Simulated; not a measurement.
Reaction: BH3S (SMILES BS) → BH2S (SMILES B[S], doublet) + H (doublet) (the H-S bond breaks)
Each species at its own B3LYP-D3(BJ)/def2-TZVP minimum.

Property: bond dissociation energy (enthalpy at 298 K, B3LYP-D3(BJ) rigid-rotor harmonic-oscillator terms), in kJ/mol. UHF or UKS for unpaired electrons; spin-orbit terms are left out. CBS(X,Y): correlation extrapolated as X^-3, Hartree-Fock from the larger set (Q,5: extrapolated as (X+1)exp(-9√X)). A bracket is a step between two methods taken in the basis named. The functionals are non-relativistic, so their misses hold any scalar relativity. Double hybrids freeze cores in their MP2 part. '+ core + X2C': CCSD(T) terms for core correlation (cc-pwCVTZ, 1s frozen past Ne) and scalar relativity (cc-pVTZ-DK). For partners of very few electrons the exact lower level stands in for a higher one.

CCSD(T)/CBS(cc-pV(Q+d)Z,cc-pV(5+d)Z) + [CCSDT(Q) - CCSD(T)]/cc-pV(T+d)Z + [CCSDTQ - CCSDT(Q)]/cc-pV(D+d)Z + core + X2C gives 351.6 kJ/mol.

### Question
What does PBE/def2-TZVPD give here, and how do the other levels compare?

### Answer
PBE gives 330.3 kJ/mol, 21.3 kJ/mol below it. Differences of the others: r2SCAN/def2-TZVPD -19.1; wB97M-V/def2-TZVPD -2.2; B2PLYP/def2-TZVPD -13.1; CCSD(T)/CBS(cc-pV(Q+d)Z,cc-pV(5+d)Z) + core + X2C 1.0 kJ/mol. Nearer than PBE: r2SCAN/def2-TZVPD, wB97M-V/def2-TZVPD, B2PLYP/def2-TZVPD, CCSD(T)/CBS(cc-pV(Q+d)Z,cc-pV(5+d)Z) + core + X2C.
